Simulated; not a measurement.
Input (PBE0/def2-TZVPD):

Input:
```yaml
crystal:
  periodic: [false, false, false]
  atoms:
    - {symbol: Cd, position_ang: [-0.00000000, -0.00000000, -1.07497705]}
    - {symbol: Br, position_ang: [0.00000000, 0.00000000, 1.47425425]}
basis:
  gaussian:
    orbitals: def2-TZVPD
hamiltonian:
  xc: {name: PBE0}
total_charge: -1
```

End of the output:

```
integrals: 0.03 GiB planned
892 factors; their error is unknown
mean field: 0.32 GiB planned
mean field evaluation 1: about -74603.7939 eV, gradient 3.3e1 eV
mean field evaluation 2: about -74603.2406 eV, gradient 4.0e1 eV
mean field evaluation 4: about -74605.7490 eV, gradient 7.4e-1 eV
mean field evaluation 8: about -74606.1498 eV, gradient 7.7e-2 eV
mean field evaluation 16: about -74606.1498 eV, gradient 2.3e-5 eV
mean field -74606.14983090 eV, -2741.7254364209 hartree, gradient 2.3e-5 eV, S^2 0.000000; 0 other end points of the search recorded, 0 dependent functions left out
reference -74606.14985721 eV, -2741.7254373878 hartree; 28, 28 occupied and 69, 69 virtual orbitals, 892 factors
Total energy: -74606.14985721 eV, -2741.7254373878 hartree
```

This state (charge -1, singlet) is run at the relaxed geometry of the species with charge 0 and multiplicity 2.
